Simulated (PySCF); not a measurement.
Gas-phase reaction: 3 Ga(CH₃)₂NH₂ ⇌ 3 GaH₃ + 2 C₂H₂ (acetylene) + 2 NH₂ + (CH₃)₂NH

Method: PySCF energies plus ideal-gas RRHO corrections (1 bar). † marks an energy on the PBE0/def2-TZVP geometry and frequencies; other levels use their own. 6-31G* has spherical d functions here. Open shells (unrestricted): NH₂ (multiplicity 2); the rest are closed-shell singlets. Ga: all electrons, no relativistic terms. Methyl groups turn as free rotors in Ga(CH₃)₂NH₂. Ga(CH₃)₂NH₂, GaH₃: computed as isolated molecules; such fragments, hydroxides, amides, oligomers or adducts are transient or little studied in the gas. The harmonic model lacks anharmonicity and excited electronic states, which grow with temperature; levels with a mode under 35 cm⁻¹ are left out. Internal rotation in (CH₃)₂NH is treated as a harmonic vibration of one conformer, which makes the entropy rough.

| level | ΔE electronic, kJ | ΔH°(298 K), kJ | ΔS°(298 K), J/K | ΔG°(800 K), kJ |
|---|---|---|---|---|
| BLYP/def2-TZVP† | 1371 | 1262 | 649 | 743 |
| HF/6-31G* | 1196 | 1080 | 655 | 556 |
| M06-2X/def2-TZVP† | 1577 | 1468 | 649 | 949 |
| PBE/def2-TZVP† | 1516 | 1407 | 649 | 888 |
| ωB97M-V/def2-TZVP† | 1509 | 1400 | 649 | 881 |
ΔH° is lowest at HF/6-31G* and highest at M06-2X/def2-TZVP†. No reference value is set beside these.
